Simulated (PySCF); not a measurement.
Z-matrix (Å, degrees):
```
C
N 1 1.3489
H 2 1.0034 1 121.44
H 2 1.0055 3 117.87 1 -179.97
C 1 1.3639 2 127.00 3 -179.98
H 1 1.0874 2 113.66 3 0.03
H 5 1.0888 1 117.04 6 179.99
Si 5 1.8348 7 125.09 1 -179.98
H 8 1.5281 5 96.24 7 0.00
```
Charge 0, spin multiplicity 1.

Question: Predict the HOMO, total energy and LUMO from M06-2X/def2-TZVP // B3LYP-D3(BJ)/def2-TZVP run with PySCF.

Answer: 
| Item | Value |
|---|---|
| HOMO | -6.73 eV |
| total energy | -423.3726 Ha |
| LUMO | -0.94 eV |
